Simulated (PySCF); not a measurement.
Intended: water (H2O), singlet, geometry from GFN2-xTB, DF-MP2/aug-cc-pVDZ (PySCF).

The PySCF input:
```python
from pyscf import gto, scf, mp

mol = gto.M(
    atom='''
O     0.009570    0.002064    0.113389
H    -0.055794    0.763622   -0.466128
H    -0.020764   -0.780134   -0.440983
''',
    basis='aug-cc-pvdz',
    charge=0,
    spin=0,
    verbose=4,
)

mf = scf.RHF(mol)
mf = mf.density_fit(auxbasis='def2-universal-jkfit')
mf.kernel()

pt = mp.MP2(mf, frozen=1)
pt.kernel()
print('E(MP2) = %.10f' % pt.e_corr)
```

What the program printed (banner, timings and long lists left out):

```
PySCF version 2.14.0

[INPUT] verbose = 4
[INPUT] num. atoms = 3
[INPUT] num. electrons = 10
[INPUT] charge = 0
[INPUT] spin (= nelec alpha-beta = 2S) = 0
[INPUT] symmetry False subgroup None
[INPUT] Mole.unit = angstrom
[INPUT] Symbol           X                Y                Z      unit          X                Y                Z       unit  Magmom
[INPUT]  1 O      0.009570000000   0.002064000000   0.113389000000 AA    0.018084679012   0.003900394721   0.214274155538 Bohr   0.0
[INPUT]  2 H     -0.055794000000   0.763622000000  -0.466128000000 AA   -0.105435379394   1.443036442693  -0.880854258991 Bohr   0.0
[INPUT]  3 H     -0.020764000000  -0.780134000000  -0.440983000000 AA   -0.039238273250  -1.474239600461  -0.833337095589 Bohr   0.0

nuclear repulsion = 9.16954179656263
number of shells = 18
number of NR pGTOs = 57
number of NR cGTOs = 41
basis = aug-cc-pvdz
ecp = {}

******** <class 'pyscf.df.df_jk.DFRHF'> ********
method = DFRHF
initial guess = minao
damping factor = 0
level_shift factor = 0
DIIS = <class 'pyscf.scf.diis.CDIIS'>
diis_start_cycle = 1
diis_space = 8
diis_damp = 0
SCF conv_tol = 1e-09
SCF conv_tol_grad = None
SCF max_cycles = 50
direct_scf = False
Set gradient conv threshold to 3.16228e-05
Initial guess from minao.
******** <class 'pyscf.df.df.DF'> ********
auxbasis = def2-universal-jkfit
init E= -75.8638387206078
  HOMO = -0.476176626566531  LUMO = 0.017458559656518  gap/eV = 13.43250
cycle= 1 E= -76.0072009592551  delta_E= -0.143  |g|= 0.414  |ddm|= 1.42
  HOMO = -0.437080097307234  LUMO = 0.0340960357610101  gap/eV = 12.82136
cycle= 2 E= -76.0315694385691  delta_E= -0.0244  |g|= 0.232  |ddm|= 0.347
  HOMO = -0.516670967853907  LUMO = 0.0345521497030798  gap/eV = 14.99955
cycle= 3 E= -76.0410462526107  delta_E= -0.00948  |g|= 0.0258  |ddm|= 0.122
  HOMO = -0.507650915054734  LUMO = 0.0356595479087112  gap/eV = 14.78423
cycle= 4 E= -76.0412050595494  delta_E= -0.000159  |g|= 0.00502  |ddm|= 0.0174
  HOMO = -0.50823414781209  LUMO = 0.0356808637913133  gap/eV = 14.80068
cycle= 5 E= -76.0412168767909  delta_E= -1.18e-05  |g|= 0.000986  |ddm|= 0.00581
  HOMO = -0.508420924720074  LUMO = 0.0356734650192214  gap/eV = 14.80556
cycle= 6 E= -76.0412175013126  delta_E= -6.25e-07  |g|= 0.000168  |ddm|= 0.00179
  HOMO = -0.508468468258071  LUMO = 0.0356739606161875  gap/eV = 14.80687
cycle= 7 E= -76.0412175222612  delta_E= -2.09e-08  |g|= 2.64e-05  |ddm|= 0.000353
  HOMO = -0.508472560277909  LUMO = 0.0356743480310602  gap/eV = 14.80699
cycle= 8 E= -76.0412175227132  delta_E= -4.52e-10  |g|= 3.42e-06  |ddm|= 4.89e-05
  HOMO = -0.508472134318155  LUMO = 0.0356744524755879  gap/eV = 14.80698
Extra cycle  E= -76.0412175227179  delta_E= -4.75e-12  |g|= 1.41e-06  |ddm|= 5.34e-06
converged SCF energy = -76.0412175227179

******** <class 'pyscf.mp.dfmp2.DFRMP2'> ********
nocc = 4, nmo = 40
frozen orbitals 1
E(DFRMP2) = -76.2605546754433  E_corr = -0.219337152725433
E(SCS-DFRMP2) = -76.2559236736643  E_corr = -0.214706150946436
E_corr(same-spin) = -0.0559597296047114
E_corr(oppo-spin) = -0.163377423120721
E(MP2) = -0.2193371527
```

Question: What went wrong, and how is it mended?

Answer: pt.e_corr was printed as the total energy. The run ends without an error and prints the correlation energy, -0.21934 Eh, under the name of the total, which is -76.26055 Eh. Mend: pt.e_tot.
```diff
 pt.kernel()
-print('E(MP2) = %.10f' % pt.e_corr)
+print('E(MP2) = %.10f' % pt.e_tot)
```
